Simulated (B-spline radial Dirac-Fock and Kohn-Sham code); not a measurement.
**Run log: Mt⁴⁺**

ΔSCF core binding energies without Breit or QED terms, calculated with a B-spline atomic structure program.

Input (task.json):

```json
{"items": [{"Z": 109, "q": 4, "cfg": [[1, 0, 2], [2, 0, 2], [2, 1, 6], [3, 0, 2], [3, 1, 6], [3, 2, 10], [4, 0, 2], [4, 1, 6], [4, 2, 10], [4, 3, 14], [5, 0, 2], [5, 1, 6], [5, 2, 10], [5, 3, 14], [6, 0, 2], [6, 1, 6], [6, 2, 5]], "A": 277, "rrms": 6.0196, "do": "settings", "holes": ["K", "L3", "M5"],
  "settings": [{"rel": "dirac", "method": "hf", "nuc": "fermi", "radius_factor": 1.0, "rmax": 60.0, "h": 0.3, "order": 8, "points": 10, "c_factor": 1.0, "maxit": 60, "damp": 0.5, "ndamp": 3, "tol": 1e-08}]}]}
```

Command: `python xray2_run.py task.json out`

Ground-state iterations:

```
iter   energy (Ha)        error
   1   -43913.07363664  7.82e+00
   2   -43921.65158770  4.01e-01
   3   -43922.17209362  1.67e-01
   4   -43922.23522688  6.99e-02
   5   -43922.24407483  1.49e-02
   6   -43922.24483152  1.21e-03
   7   -43922.24484032  3.13e-04
   8   -43922.24484149  8.41e-05
   9   -43922.24484155  2.91e-06
  10   -43922.24484155  2.46e-07
```

The ground state converged in 10 iterations, with total energy -43922.24484 Ha, virial ratio 1.72252 and highest orbital energy -50.55 eV. ΔSCF binding energies: K (1s) 178725.2 eV, L3 (2p3/2) 25691.9 eV, M5 (3d5/2) 5791.9 eV.
